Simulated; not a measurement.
Results of a calculation; reference values are marked as such.
Initial-state core-level shifts of the thorium ion Th+ when its valence configuration changes from [Rn] 6d1 7s2. Level of theory: Dirac Kohn-Sham, PBEsol, spin-unpolarised, spherical densities, finite nucleus; open shells fill j = l - 1/2 first; Fermi nuclear charge, rms radius 5.7848 fm (a radial shooting solver on a logarithmic mesh with Libxc functionals). Shifts are changes of the shell-averaged eigenvalues in eV (positive: less bound); the change of the density at the nucleus, which sets a Mossbauer isomer shift, is in e/bohr^3, on a base of 5.21e+06.

5f0.5 6d0.5 7s2: 3s +2.498; 4s +2.465; 4d +2.457; 4f +2.476; density at nucleus -56.4
6d1 7s1 7p1: 3s -0.931; 4s -0.932; 4d -0.931; 4f -0.931; density at nucleus -151.3
5f1 6d1 7s1: 3s +6.282; 4s +6.213; 4d +6.201; 4f +6.235; density at nucleus -283.8
6d1 7s1.5 7p0.5: 3s -0.469; 4s -0.469; 4d -0.469; 4f -0.469; density at nucleus -75.0
7s2 7p1: 3s -2.691; 4s -2.673; 4d -2.672; 4f -2.671; density at nucleus +60.5
5f1 7s2: 3s +4.825; 4s +4.765; 4d +4.751; 4f +4.787; density at nucleus -108.9
6d3: 3s +3.211; 4s +3.185; 4d +3.186; 4f +3.184; density at nucleus -366.9
5f2 7s1: 3s +9.978; 4s +9.882; 4d +9.863; 4f +9.924; density at nucleus -354.9
6d2 7s1: 3s +1.660; 4s +1.646; 4d +1.646; 4f +1.645; density at nucleus -193.5

Time and hardware: 10 timed runs behind this needed 0.24 to 0.28 s of wall time each (median 0.26 s), on one thread (processor not recorded).
